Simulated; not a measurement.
C$_{6}$H$_{14}$B, charge +1, singlet, at the geometry of the source list (a state made from the parent by changing its charge); the program with CCSD(T)/STO-3G.

The input:
Input:
```yaml
crystal:
  periodic: [false, false, false]
  atoms:
    - {symbol: C, position_ang: [-1.15650000, 1.72740000, 0.33810000]}
    - {symbol: C, position_ang: [-1.16410000, 1.34330000, -0.96890000]}
    - {symbol: B, position_ang: [0.07770000, 0.20820000, -0.11650000]}
    - {symbol: C, position_ang: [-0.43050000, -1.16540000, 0.36340000]}
    - {symbol: C, position_ang: [-1.90980000, -1.55100000, 0.26410000]}
    - {symbol: C, position_ang: [1.54000000, 0.64170000, -0.36040000]}
    - {symbol: C, position_ang: [2.63050000, -0.28080000, 0.20100000]}
    - {symbol: H, position_ang: [-0.56190000, 2.56210000, 0.68120000]}
    - {symbol: H, position_ang: [-1.83810000, 1.30390000, 1.06240000]}
    - {symbol: H, position_ang: [-0.62500000, 1.91100000, -1.71430000]}
    - {symbol: H, position_ang: [-1.90660000, 0.65070000, -1.34340000]}
    - {symbol: H, position_ang: [0.16300000, -1.96140000, -0.10250000]}
    - {symbol: H, position_ang: [-0.13240000, -1.24440000, 1.42240000]}
    - {symbol: H, position_ang: [-2.21090000, -1.64960000, -0.77680000]}
    - {symbol: H, position_ang: [-2.07500000, -2.51360000, 0.74140000]}
    - {symbol: H, position_ang: [-2.56120000, -0.82790000, 0.74810000]}
    - {symbol: H, position_ang: [1.70730000, 0.70570000, -1.44610000]}
    - {symbol: H, position_ang: [1.73500000, 1.66410000, -0.01920000]}
    - {symbol: H, position_ang: [3.61380000, 0.11140000, -0.03870000]}
    - {symbol: H, position_ang: [2.54880000, -0.35590000, 1.27990000]}
    - {symbol: H, position_ang: [2.55560000, -1.27930000, -0.21540000]}
basis:
  gaussian:
    orbitals: STO-3G
total_charge: 1
magnetization: {spin_polarized: false}
correlation: {method: ccsd_t, electrons: outside_noble_gas}
accuracy: high
```

It wrote (shortened):

```
Functional definition: HF
1170 factors; integrals over basis functions are off by at most 3.7e-9 eV
mean field evaluation 1: about -6983.7161 eV, gradient 2.1e1 eV
mean field evaluation 2: about -6984.0801 eV, gradient 2.1e1 eV
mean field evaluation 4: about -6985.7599 eV, gradient 1.3e0 eV
mean field evaluation 8: about -6985.7651 eV, gradient 2.7e-6 eV
mean field evaluation 16: about -6985.4192 eV, gradient 1.3e0 eV
mean field -6985.76510177 eV, -256.7221323682 hartree, gradient 9.0e-9 eV, S^2 0.000000; 0 other end points of the search recorded, 0 dependent functions left out
7 core orbitals not correlated
reference -6985.76510177 eV, -256.7221323682 hartree; 20, 20 occupied and 22, 22 virtual orbitals, 1170 factors
second order -9.68173162 eV of doubles, -0.00000000 eV of singles
cycle   1  -11.59646100 eV  change    -1.9e0 eV  update   1.0e-1
cycle   2  -12.45820368 eV  change   -8.6e-1 eV  update   3.9e-2
cycle   3  -12.54356619 eV  change   -8.5e-2 eV  update   1.1e-2
cycle   4  -12.55372440 eV  change   -1.0e-2 eV  update   4.3e-3
cycle   5  -12.55147671 eV  change    2.2e-3 eV  update   1.5e-3
cycle   6  -12.55038267 eV  change    1.1e-3 eV  update   5.6e-4
cycle   7  -12.54996493 eV  change    4.2e-4 eV  update   2.2e-4
cycle   8  -12.54991996 eV  change    4.5e-5 eV  update   8.9e-5
cycle   9  -12.54993792 eV  change   -1.8e-5 eV  update   3.3e-5
cycle  10  -12.54993514 eV  change    2.8e-6 eV  update   1.4e-5
cycle  11  -12.54993716 eV  change   -2.0e-6 eV  update   4.9e-6
cycle  12  -12.54994005 eV  change   -2.9e-6 eV  update   1.6e-6
cycle  13  -12.54994227 eV  change   -2.2e-6 eV  update   6.2e-7
cycle  14  -12.54994348 eV  change   -1.2e-6 eV  update   2.4e-7
cycle  15  -12.54994366 eV  change   -1.8e-7 eV  update   9.6e-8
cycle  16  -12.54994365 eV  change    1.0e-8 eV  update   5.0e-8
cycle  17  -12.54994367 eV  change   -1.9e-8 eV  update   3.4e-8
cycle  18  -12.54994320 eV  change    4.7e-7 eV  update   1.4e-7
cycle  19  -12.54994310 eV  change    1.0e-7 eV  update   3.8e-8
cycle  20  -12.54994307 eV  change    2.7e-8 eV  update   1.3e-8
cycle  21  -12.54994306 eV  change    7.1e-9 eV  update   5.7e-9
cycle  22  -12.54994306 eV  change    2.2e-9 eV  update   2.7e-9
perturbative correction -0.14959643 eV, -0.0054975673 hartree
Total energy: -6998.46464125 eV, -257.1888318364 hartree
```
